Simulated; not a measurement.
Ru(C5H4COMe)2 (C₁₄H₁₄O₂Ru). The state is a triplet with charge 0. Geometry PBE-D4/def2-SVP.

```xyz
31

Ru   -0.0244    0.3012    0.1512
C     2.4229    0.3212    0.4399
C     3.1739   -0.2054    1.5897
C     3.6981   -1.6302    1.4914
O     3.3573    0.4888    2.5964
C     1.7926    1.6188    0.4126
C     1.1769    1.8157   -0.8769
C     1.2975    0.5766   -1.6040
C     1.9862   -0.3601   -0.7539
H     4.2964   -1.8579    2.3924
H     2.8566   -2.3531    1.4230
H     4.3223   -1.7737    0.5851
H     1.8988    2.3645    1.2099
H     0.7327    2.7503   -1.2421
H     0.9550    0.3806   -2.6282
H     2.2359   -1.3926   -1.0292
C    -2.4677    0.2260   -0.1624
C    -3.2198    0.7437   -1.3156
C    -3.5478   -0.2337   -2.4344
O    -3.5585    1.9318   -1.3676
C    -2.0096    1.0425    0.9356
C    -1.3399    0.2029    1.8985
C    -1.2508   -1.1181    1.3281
C    -1.8679   -1.0717    0.0275
H    -4.1708    0.2784   -3.1902
H    -2.6173   -0.6000   -2.9195
H    -4.0861   -1.1258   -2.0521
H    -2.2642    2.1028    1.0539
H    -0.9965    0.5124    2.8937
H    -0.8183   -2.0093    1.8007
H    -1.9634   -1.9267   -0.6536
```

In the def2 sets Ru takes a core potential; there is no spin–orbit coupling. Single mean-field runs in def2-TZVP are fitted with def2-universal-jkfit. At HF/def2-TZVP the charge 0 triplet is spin-contaminated (final ⟨S²⟩ up to 2.36, 2.00 for a pure state). At PBE0-D4/def2-TZVP a singlet of charge 0 lies 2.33 eV below the triplet, each at its own geometry.

(1) Estimate the α-spin orbital energies around the gap (eV) with HF/def2-TZVP, PBE-D4/def2-TZVP, BLYP-D4/def2-TZVP, r2SCAN-D4/def2-TZVP, PBE0-D4/def2-TZVP.

Results:

(1) 
```
orbital  HF/def2-TZVP  PBE-D4/def2-TZVP  BLYP-D4/def2-TZVP  r2SCAN-D4/def2-TZVP  PBE0-D4/def2-TZVP
 HOMO−5        -11.65             -6.60              -6.38                -6.76              -7.62
 HOMO−4        -11.36             -6.37              -6.22                -6.63              -7.51
 HOMO−3        -11.25             -5.89              -5.79                -6.22              -7.42
 HOMO−2         -9.91             -5.57              -5.46                -5.89              -7.23
 HOMO−1         -8.80             -5.54              -5.43                -5.86              -7.18
   HOMO         -7.06             -3.74              -3.57                -3.91              -4.59
   LUMO          2.12             -2.40              -2.23                -2.30              -1.62
 LUMO+1          2.45             -2.26              -2.13                -2.18              -1.24
 LUMO+2          2.76             -1.43              -1.29                -1.30              -0.56
 LUMO+3          2.92             -0.58              -0.44                -0.29               0.31
 LUMO+4          2.96             -0.39              -0.32                 0.20               0.54
 LUMO+5          3.18             -0.01               0.07                 0.44               0.70
 β HOMO         -8.72             -5.28              -5.18                -5.40              -6.62
 β LUMO          1.52             -4.96              -4.87                -4.53              -3.44
```

Timing: 5 timed runs behind this (inputs of 31 atoms) took 6 to 10 s of wall time each (median 8.5 s), on one NVIDIA H100 GPU, with 2 threads of AMD EPYC 7R13. For example: PBE-D4/def2-TZVP single point, 7 s; BLYP-D4/def2-TZVP single point, 8.5 s; PBE0-D4/def2-TZVP single point, 9 s; r2SCAN-D4/def2-TZVP single point, 10 s. Launch command: `dft run in.yaml --threads 2 --pin off --events-out ev --progress --plain --max-ram 22528MiB --backend cuda --devices 0, --max-vram 18GiB`. This isn't a like-for-like benchmark. The hosts and some GPUs were shared, and the program was a development build.
